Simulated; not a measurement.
Reactions of `N[SiH](F)[SiH](N)F`.

Calculated with an electronic-structure code (gas phase, PBE0-D4/def2-TZVP geometries, no zero-point term in ΔE). CCSD(T)/CBS adds triple-zeta CCSD(T) − MP2 to the extrapolated MP2 energy (def2 sets, frozen cores). This one scheme is used for every species. Double bonds are as drawn, so ΔE can hold a change between cis and trans. DFT in def2-TZVPP. One conformer a species, not always the lowest.

```csv
reaction,CCSD(T)/CBS(def2) (eV)
`N[Si@H](F)[Si@@H](N)F` + H₂S → `N[SiH](F)S` + `N[SiH2]F`,-0.91
`N[Si@H](F)[Si@@H](N)F` + `B/C=C/O` → `B/C=C\[SiH](N)F` + `N[SiH](O)F`,-1.70
`N[Si@H](F)[Si@@H](N)F` + `CNC` → `CN(C)[SiH](N)F` + `N[SiH2]F`,-1.00
`N[Si@H](F)[Si@@H](N)F` + `BC=C` → `B/C=C\[SiH](N)F` + `N[SiH2]F`,-0.17
`N[Si@H](F)[Si@@H](N)F` + `N[SiH](F)S` → `N[Si@@H](F)S[Si@@H](N)F` + `N[SiH2]F`,?
```

Problem. Fill in the missing values. (Estimate.)

Solution. The calculation gave: `N[Si@H](F)[Si@@H](N)F` + `N[SiH](F)S` → `N[Si@@H](F)S[Si@@H](N)F` + `N[SiH2]F`: -0.96 eV.

Largest T1 diagnostic: 0.013, for `B/C=C/O`.

Wall times of runs on species here: PBE0-D4/def2-TZVP vibrational analysis (7 runs), 2.9 s to 3.3 min each. They ran on 2 threads of AMD EPYC 7R13 or Arm Neoverse V2 (where recorded), plus one NVIDIA H100 GPU for one of the runs. Some shared hosts and GPUs; development build.
